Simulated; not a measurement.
The numbers below are computed, except where a source is named.
The xenon ion Xe28+, configuration [Ne] 3s2 3p5.75 3d8 4p0.25 (fractional occupations, a model configuration).

Level of theory: non-relativistic Kohn-Sham, TPSS, spin-polarised, spherical densities, point nucleus; open shells are filled with parallel spins first (spin-orbit coupling, left out, can overturn this in heavy ions); meta-GGA in the generalised Kohn-Sham scheme; relativity is left out, which matters for an element this heavy (a radial shooting solver on a logarithmic mesh with Libxc functionals).

Energy parts (hartree):
| part | energy |
|---|---|
| total | -6785.86995 |
| kinetic | 6784.51624 |
| electron-nucleus | -15019.26576 |
| Hartree | 1594.03614 |
| exchange-correlation | -145.15657 |

Orbitals (lengths in bohr, moments of r in powers of bohr):
\begin{tabular}{lrrr}
orbital & occ. & eigenvalue (hartree) & <r^2> \\ \hline
1s up & 1 & -1250.681 & 0.001058 \\
1s down & 1 & -1250.658 & 0.001058 \\
2s up & 1 & -222.2716 & 0.01705 \\
2s down & 1 & -222.0650 & 0.01703 \\
2p up & 3 & -211.5833 & 0.01279 \\
2p down & 3 & -211.4162 & 0.01277 \\
3s up & 1 & -72.50946 & 0.1086 \\
3s down & 1 & -72.23164 & 0.1089 \\
3p up & 3 & -68.08388 & 0.1022 \\
3p down & 2.75 & -67.78675 & 0.1026 \\
3d up & 5 & -60.17945 & 0.08220 \\
3d down & 3 & -59.83273 & 0.08259 \\
4s up & 0 & -34.80854 & 0.4294 \\
4s down & 0 & -34.68352 & 0.4293 \\
4p up & 0.25 & -33.01196 & 0.4331 \\
4p down & 0 & -32.88174 & 0.4330 \\
4d up & 0 & -29.97726 & 0.4261 \\
4d down & 0 & -29.84111 & 0.4260 \\
4f up & 0 & -26.73300 & 0.3678 \\
4f down & 0 & -26.59213 & 0.3688 \\
5p up & 0 & -19.72600 & 1.220 \\
\end{tabular}

The highest occupied level is 4p up at -898.30 eV. The configuration is held as typed, so some empty levels lie below it. Spin moment in Bohr magnetons: 2.5. The density falls to 0.001 e/bohr^3 at r = 1.18 bohr.

Cost: the calculation behind this took 0.17 s on one thread (processor not recorded).
